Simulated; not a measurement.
All-electron atom: Es86+ in [Ne] 3s2 3p1. All-electron calculation, non-relativistic Kohn-Sham, LB94 model potential, spin-polarised, spherical densities, point nucleus; open shells are filled with parallel spins first (spin-orbit coupling, left out, can overturn this in heavy ions); relativity is left out, which matters for an element this heavy. Program: a radial shooting solver on a logarithmic mesh with Libxc functionals.

Unscreened Slater integrals over Kohn-Sham orbitals (eV). They are taken over the spin-up orbitals.

integral,value
"F0(3p,3p)",179.03
"F2(3p,3p)",89.877
"F0(3p,3s)",172.57
"G1(3p,3s)",108.20
"F0(3p,2p)",235.04
"F2(3p,2p)",62.950
"G0(3p,2p)",24.415
"G2(3p,2p)",27.532
"F0(3p,2s)",225.99
"G1(3p,2s)",20.297
"F0(3s,3s)",167.44
"F0(3s,2p)",219.02
"G1(3s,2p)",23.346
"F0(3s,2s)",212.89
"G0(3s,2s)",18.459
"F0(2p,2p)",467.52
"F2(2p,2p)",225.03
"F0(2p,2s)",419.86
"G1(2p,2s)",231.47
"F0(2s,2s)",390.76

Derived for the open shells (J is the average intra-shell exchange parameter used in DFT+U). 3p: J = F2/5 = 17.98 eV.

Time and hardware: the run behind this took 0.11 s of wall time on one thread (processor not recorded).
